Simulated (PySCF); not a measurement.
A small calculation by hand: oscillator strength and radiative lifetime

Y2(mu-F)2(F)4 (F6Y2), SMILES [F][Y]([F])[F].[F][Y]([F])[F] (of the two monomers; the molecule is their bridged dimer), neutral, multiplicity 1.

Geometry optimised at B3LYP-D3(BJ)/def2-SVP. The def2 effective core potentials stand for the cores of Y; spin–orbit coupling is left out.

TDA-M06-2X/def2-SVPD run with PySCF puts the first singlet state with f over 0.02 at 8.73 eV (vertical), with the transition dipole (0.000, 0.000, -0.326) in atomic units.

Problem. Find the oscillator strength, the wavelength and the radiative lifetime that this transition would have in vacuum if emission retraced absorption.

Solution. 
|μ|² = 0.1063 au, so |μ| = 0.83 D. ΔE = 8.73/27.211 = 0.3208 hartree. f = (2/3) ΔE |μ|² = 0.023 (the program prints 0.023).
λ = 1239.84/8.73 = 142 nm; ν = 70412 cm⁻¹.
Einstein's coefficient A = 0.6670 ν² f s⁻¹ (ν in cm⁻¹) = 7.5e7 s⁻¹, so τ = 1/A = 13 ns. This state is S4; the lower singlets have f = 0.000, 0.003, 0.000. The figure is the radiative limit of this one transition; relaxation, internal conversion, crossing to triplets and a medium change what is measured.
